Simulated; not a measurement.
Stepwise reaction of `[CH3][Ga]([SH])[SH]` with hydrogen fluoride, as a gas-phase model of exchange steps in deposition or etching. ΔE in kJ/mol.

Isolated molecules relaxed with PBE0-D4/def2-TZVP; ΔE leaves out vibrations. CCSD(T)/CBS adds triple-zeta CCSD(T) − MP2 to the extrapolated MP2 energy (def2 sets, frozen cores). This one scheme is used for every species. Functionals use def2-TZVPP. B3LYP here is the variant with VWN-RPA as its local correlation; programs differ in this. For Ga outer-core shells are correlated without core-valence functions, which leaves a few kJ/mol of doubt a bond. Scalar relativity is left out up to krypton. One conformer a species, not always the lowest.

```
step                                                  reaction  PBE-D4  B3LYP-D4  ωB97M-V  CCSD(T)/CBS
   1  `[CH3][Ga]([SH])[SH]` + H–F → `[CH3][Ga]([F])[SH]` + H₂S     4.0      -3.0     -3.0          6.6
   2    `[CH3][Ga]([F])[SH]` + H–F → `[CH3][Ga]([F])[F]` + H₂S     6.0      -1.0     -1.1          7.5
```

Question: By hand: ΔE of the 2 steps together at CCSD(T)/CBS.

Answer: (6.6) + (7.5) = 14.1 kJ/mol, or 7.0 kJ/mol a step.

In ΔE the steps differ by no more than 0.9 kJ/mol. All are uphill at CCSD(T)/CBS. PBE-D4 differs from CCSD(T)/CBS by -2.6 to -1.5 kJ/mol a step. Only this route is followed, and other bonds may react first. Isolated molecules leave out the surface, adducts and barriers. Largest T1 diagnostic: 0.014.

Wall-clock times of runs on species here (2 to 9 atoms): PBE-D4/def2-TZVPP single point (5 runs), 0.2 to 2.6 s each; B3LYP-D4/def2-TZVPP single point (5 runs), 0.25 to 5.5 s each; PBE0-D4/def2-TZVP relaxation (5 runs), 0.6 to 90 s each; PBE0-D4/def2-TZVP vibrational analysis (5 runs), 1.2 s to 2.2 min each. They ran on 2 to 4 threads of Arm Neoverse V1 or Intel Xeon Platinum 8175M (where recorded). Some hosts were shared, and the program was a development build.
